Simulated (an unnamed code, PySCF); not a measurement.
Reaction 2 R1 → P1, each structure at its B3LYP-D3(BJ)/def2-TZVP stationary point, reached from a drawn start (curvature not checked).
P1, H4O2 (SMILES O.O) (charge 0, multiplicity 1):
```xyz
6

O     -1.6530    -0.0166     0.0000
H     -0.6868     0.0770     0.0000
H     -1.9967     0.8815     0.0000
O      1.2438     0.0175     0.0000
H      1.5462    -0.4796     0.7681
H      1.5462    -0.4796    -0.7681
```
R1: H2O (SMILES O), charge 0, multiplicity 1.

P less R. No zero-point or thermal terms. One arrangement of each flexible species, with no search for the lowest. No counterpoise correction.

Cores are frozen in the correlated methods.

Run with the unnamed code (Gaussian orbitals); PySCF for the D3/D4 terms. No computed number here is a measurement.

Total energies in hartree:

| structure | PBE/def2-TZVPPD | B3LYP-D3(BJ)/def2-TZVPPD | CCSD(T)/aug-cc-pVTZ |
|---|---|---|---|
| P1 | -152.775200 | -152.948300 | -152.692888 |
| R1 | -76.383563 | -76.470022 | -76.342293 |

Question: Work out the reaction energy at each level in kcal/mol (1 hartree = 627.50947 kcal/mol), and say how far PBE/def2-TZVPPD lies from CCSD(T)/aug-cc-pVTZ.

Answer: 
- PBE/def2-TZVPPD: (-152.775200) − 2 × (-76.383563) = -0.008074 hartree = -5.07 kcal/mol
- B3LYP-D3(BJ)/def2-TZVPPD: (-152.948300) − 2 × (-76.470022) = -0.008256 hartree = -5.18 kcal/mol
- CCSD(T)/aug-cc-pVTZ: (-152.692888) − 2 × (-76.342293) = -0.008302 hartree = -5.21 kcal/mol
PBE/def2-TZVPPD less CCSD(T)/aug-cc-pVTZ: 0.14 kcal/mol. CCSD(T)/aug-cc-pVTZ is the level counted from, the highest shown, and no exact or measured value.

The unnamed code is an electronic-structure program.
